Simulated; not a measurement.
`[F][Nb]([F])(=[S])[Cl]` + `[CH3][GeH]([CH3])[Cl]` → `[CH3][Nb]([F])(=[S])[Cl]` + `[CH3][GeH]([F])[Cl]` at 298.15 K and 1 bar (redistribution).

Calculated with an electronic-structure code (gas phase, PBE0-D4/def2-TZVP geometries, no zero-point term in ΔE). CBS: MP2 limit from def2 TZ/QZ plus the TZ coupled-cluster correction, frozen cores. Elements past krypton have def2 core potentials. For Ge, Nb outer-core shells are correlated without core-valence functions, which leaves a few kJ/mol of doubt a bond. Scalar relativity is left out up to krypton.

```
                   species  CCSD(T)/CBS energy (Eh)  H − E (kJ/mol)  S (J/(mol·K))
  `[F][Nb]([F])(=[S])[Cl]`              -1114.29003            39.5          353.2
   `[CH3][GeH]([CH3])[Cl]`              -2616.27253           238.4          352.8
`[CH3][Nb]([F])(=[S])[Cl]`              -1054.29499           128.2          375.1
     `[CH3][GeH]([F])[Cl]`              -2676.23424           145.9          335.5
```

H − E and S are ideal-gas, rigid-rotor, harmonic terms from PBE0-D4/def2-TZVP, for one conformer and one mirror image of each species. 1 Eh = 2625.50 kJ/mol, R = 8.31446 J/(mol·K).

Q: By hand: ΔE, ΔH, ΔS and ΔG.

A: ΔE = (-1054.29499) + (-2676.23424) − (-1114.29003) − (-2616.27253) = 0.03333 Eh = 87.5 kJ/mol. Δ(H − E) = 128.2 + 145.9 − 39.5 − 238.4 = -3.8, so ΔH = 83.7 kJ/mol. ΔS = 375.1 + 335.5 − 353.2 − 352.8 = 4.6 J/(mol·K). ΔG = 83.7 − 298.15 × (4.6)/1000 = 82.3 kJ/mol.

Q: By hand: the equilibrium constant, and the temperature at which ΔG would vanish if ΔH and ΔS stayed fixed.

A: log₁₀ K = −ΔG/(RT ln 10) = -14.4. ΔG = 0 at ΔH/ΔS = 18196 K, far beyond where these terms or the molecules hold.

The number of gas molecules stays the same, so ΔS is small and ΔH decides. A doubt of 5 kJ/mol in ΔE shifts log₁₀ K by 0.9 here. Other conformers and mirror images would add mixing entropy, several J/(mol·K) or more a flexible species. These are equilibria of isolated gas molecules and say nothing of rates. Largest T1 diagnostic: 0.023 (customary marks: 0.02 for closed shells, 0.045 for open ones).

Wall times of runs on species here (5 to 11 atoms): PBE0-D4/def2-TZVP relaxation (4 runs), 15 to 32 s each; PBE0-D4/def2-TZVP vibrational analysis (4 runs), 67 s to 2.3 min each. They ran on 4 threads of Arm Neoverse V1 or Arm Neoverse V2 (where recorded). Some hosts were shared, and the program was a development build.
